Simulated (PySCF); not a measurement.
```xyz
8

C     -0.8480    -1.0301     0.0566
Si    -0.8995     0.7421     0.0297
C      0.8481     1.0301    -0.0537
Si     0.8995    -0.7421    -0.0291
H     -1.5290    -1.8574     0.1004
H     -2.0440     1.6861     0.0641
H      1.5291     1.8574    -0.0985
H      2.0437    -1.6862    -0.0696
```

Charge 0, multiplicity 1.

### Question
Give the Mulliken and meta-Löwdin atomic charges from B3LYP-D3(BJ)/def2-TZVP run with PySCF.

### Answer

```json
[
 {"atom": "C1", "Mulliken (e)": "-0.47", "meta-Löwdin (e)": "-0.88"},
 {"atom": "Si2", "Mulliken (e)": "0.36", "meta-Löwdin (e)": "0.81"},
 {"atom": "C3", "Mulliken (e)": "-0.47", "meta-Löwdin (e)": "-0.88"},
 {"atom": "Si4", "Mulliken (e)": "0.36", "meta-Löwdin (e)": "0.81"},
 {"atom": "H5", "Mulliken (e)": "0.14", "meta-Löwdin (e)": "0.14"},
 {"atom": "H6", "Mulliken (e)": "-0.03", "meta-Löwdin (e)": "-0.07"},
 {"atom": "H7", "Mulliken (e)": "0.14", "meta-Löwdin (e)": "0.14"},
 {"atom": "H8", "Mulliken (e)": "-0.03", "meta-Löwdin (e)": "-0.07"}
]
```
